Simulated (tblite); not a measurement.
Computed with GFN2-xTB (tblite): harmonic, unscaled wavenumbers at the GFN2-xTB geometry, gas phase. The method is semi-empirical: single wavenumbers can be off by several per cent or more. Modes of hydrogen on boron and silicon can be 10 to 20 % off. One conformer each. Open shells enter through the occupations alone, without spin polarisation, and single modes of such species can be off by tens of per cent. Thermal functions are those of the rigid rotor and harmonic oscillator, without mixing of conformers.

Question: Order these by their zero-point energy, highest first (kJ/mol).
A. `C=N[SiH2]OC(C)C`
B. `C=CC1=C(CC)C=CC=CB1`
C. `[SiH3]S[C@H]1CC[SiH2]1`
D. `CS[SiH2]/C=C\[SiH3]`
E. `Fc1n[c]ccn1` [radical]

Answer: B (518.9), A (375.1), C (298.7), D (289.6), E (141.0).

| SMILES | atoms | mass (u) | symmetry number | modes under 300 cm⁻¹ | ZPE (kJ/mol) | S translation (J/(mol K)) | S rotation | S vibration | S spin | S | Cp |
| --- | --- | --- | --- | --- | --- | --- | --- | --- | --- | --- | --- |
| C=CC1=C(CC)C=CC=CB1 | 24 | 144.11 | 1 | 8 | 518.9 | 162.5 | 121.7 | 90.1 | 0.0 | 374.4 | 134.6 |
| C=N[SiH2]OC(C)C | 18 | 117.06 | 1 | 8 | 375.1 | 160.0 | 114.3 | 89.9 | 0.0 | 364.2 | 120.7 |
| [SiH3]S[C@H]1CC[SiH2]1 | 16 | 134.00 | 1 | 5 | 298.7 | 161.6 | 115.6 | 66.6 | 0.0 | 343.8 | 109.9 |
| CS[SiH2]/C=C\[SiH3] | 16 | 134.00 | 1 | 8 | 289.6 | 161.6 | 117.5 | 95.5 | 0.0 | 374.7 | 124.8 |
| Fc1n[c]ccn1 | 9 | 97.02 | 1 | 1 | 141.0 | 157.6 | 106.0 | 15.5 | 5.8 | 284.9 | 62.3 |

Entropies and Cp are for 200 K and 1 bar.

Time and hardware: 5 timed runs behind this (GFN2-xTB harmonic vibrations; inputs of 9 to 24 atoms) took 0.13 to 1 s of wall time each (median 1 s), on 1 to 2 threads of various Arm Neoverse and Intel Xeon processors. The hosts were shared with other jobs, which can slow a run.
